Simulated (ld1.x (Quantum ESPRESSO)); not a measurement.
Configuration tests for plutonium (TM)

- Element: Pu
- Generator: ld1.x (Quantum ESPRESSO) 7.5
- Type: norm-conserving Troullier–Martins (Kleinman–Bylander form)
- Functional: Wu–Cohen
- Relativity: fully relativistic
- Frozen core: [Rn]
- Valence charge: 8
- Reference configuration: 5f6 6d0 7s2 7p0
- Partial waves: 7p (bound, empty): rc 3.75 bohr; 6d (bound, empty): rc 0.90 bohr; 5f (bound): rc 1.65 bohr; 7s (bound): rc 2.80 bohr
- Local potential: the s channel
- Core correction: a·sin(br)/r model core inside 0.55 bohr

Open shells are filled in proportion to 2j + 1 (rel_dist='average').

Energies are relative to the spin-unpolarised reference configuration 5f6 6d0 7s2 7p0; without spin polarisation the order of configurations can differ from experiment. Not all tests gave a result: 3 of 7 tests not solved or not reliable. Left out of the table: 5f6 6d0.5 7s1.5 7p0 (solver errors, printed error -389 eV); 5f5 6d1 7s1 7p0 (solver errors, printed error -395 eV); 5f6 6d1 7s0 7p0 (solver errors, printed error -357 eV).

(1) Give the all-electron excitation energy and the error of the potential for: 5f6 6d0 7s1 7p0; 5f6 6d0 7s0 7p0; 5f5 6d0 7s0 7p0; 5f6 6d0 7s1 7p1.

The 6d radius (0.90 bohr) lies inside the outermost node of the all-electron wave (1.03 bohr), which a nodeless pseudo-wave cannot match soundly.

Answers

(1)

```
valence configuration  charge  ΔE all-electron (eV)  error AE − PS (meV)
      5f6 6d0 7s1 7p0      +1                 6.361                  -11
      5f6 6d0 7s0 7p0      +2                17.974                  -98
      5f5 6d0 7s0 7p0      +3                39.419                -1301
      5f6 6d0 7s1 7p1       0                 3.019                 -8.2
```

These tests converged, but a pseudo level misses the all-electron one widely, so the file describes the atom poorly there or has found another state: 5f5 6d0 7s0 7p0: 5f by 2.4 eV (a node warning on the way).

The run behind this needed 6.2 s of wall time on one thread (processor not recorded).
